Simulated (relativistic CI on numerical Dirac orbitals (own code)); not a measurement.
Sensitivity of the levels of Db67+ to α and to the nuclear radius

Method of calculation: Dirac-Coulomb-Breit CI, KLI orbitals optimised for each configuration, derivatives by finite differences, unscaled Slater integrals, QED left out (own radial code, finite nucleus).

Configuration list (outside the closed core [Ar] 3d10): 4s2.4p6.4d2, 4s2.4p6.4d.4f, 4s2.4p5.4d3, 4s.4p6.4d2.4f, 4s2.4p6.4f.5s, 4s2.4p6.4f2, 4s.4p6.4f3, 4p6.4d4, 4p5.4d5. Double excitations out of closed p, d and f shells are left out; levels of such configurations are missing from the list, as are those of other unlisted configurations, and high levels can miss mixing partners.

With x = (α/α₀)² − 1 an excitation energy changes as ω = ω₀ + qx; K = 2q/ω₀ is the relative enhancement. Terms are leading LS components, so labels can repeat. The field-shift factor is F = δν/δ⟨r²⟩ for the transition from the lowest level.

Lowest level 4s2.4p6.4d2 3F_2.

```tsv
Level	ω₀ (cm⁻¹)	q (cm⁻¹)	K	F (GHz/fm²)
4s2.4p6.4d2 3P_0	120933	10130	0.168	3.6
4s2.4p6.4d2 3F_3	925247	988800	2.14	170
4s2.4p6.4d2 3P_2	978038	989100	2.02	172
4s2.4p6.4d2 3P_1	1000200	993100	1.99	174
4s2.4p6.4d2 1G_4	1002380	989100	1.97	173
4s2.4p6.4d2 3F_4	1893148	1.977e+06	2.09	342
4s2.4p6.4d2 1D_2	1936206	1.981e+06	2.05	344
4s2.4p6.4d2 1S_0	2052367	1.982e+06	1.93	345
4s2.4p5.4d3 3D°_2	2253073	216100	0.192	192
4s2.4p5.4d3 3P°_1	2294349	231400	0.202	200
4s2.4p5.4d3 3P°_0	2301484	215200	0.187	202
4s2.4p5.4d3 3F°_3	2317243	213800	0.185	189
4s2.4p5.4d3 5F°_3	3115929	1.197e+06	0.769	356
```

At this charge energies of transitions that change n are usually good to better than 1 %, and those within a shell (Δn = 0) to a few per cent.
